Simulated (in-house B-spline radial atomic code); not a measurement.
Solving the quasi-particle equation for 6p up of Pa⁸⁺

Configuration [Xe] 4f14 5d10 6s2 6p3, highest spin, start PBE; correlation leaves out the 12 deepest shells. Computed with an all-electron radial atomic-structure program (B-spline basis): all electrons, scalar-relativistic (spin-free one-electron X2C), finite nucleus, each spin shell either full or empty, empty states to l = 9 with an (l + 1/2)⁻⁴ tail; G0W0 by contour deformation at full frequency.

Spin-orbit coupling, left out, splits p levels strongly here.

Spin-orbit coupling splits this shell strongly; the level is its average.

At the mean-field level ε = -111.222 eV the matrix elements are Σx = -30.417 eV, v_xc = -23.984 eV and Σc(ε) = -1.105 eV, and the slope of the correlation self-energy is dΣc/dω = -0.0492. The quasi-particle energy solves E = ε + Σx − v_xc + Σc(E).

Task: What does the linearised equation give?

Result: Z = 1/(1 − dΣc/dω) = 1/1.0492 = 0.9531. The first-order shift is Σx − v_xc + Σc(ε) = -30.417 − (-23.984) + (-1.105) = -7.538 eV, so E ≈ ε + Z × shift = -111.222 + 0.9531 × (-7.538) = -118.406 eV.

Task: How does that compare with the full solution and with static screening?

Result: Solving the equation at full frequency dependence gives E = -118.327 eV, where Σc = -0.673 eV and the weight is 0.924; the linearised value is off by 79 meV. Leaving Z out would give -118.760 eV. Static COHSEX puts -3.210 eV in place of Σc and gives -120.865 eV, 2.54 eV deeper.

Run time: the calculation behind this took 2.5 s on one thread of Intel Xeon Platinum 8488C (Sapphire Rapids). The host was shared with other jobs.
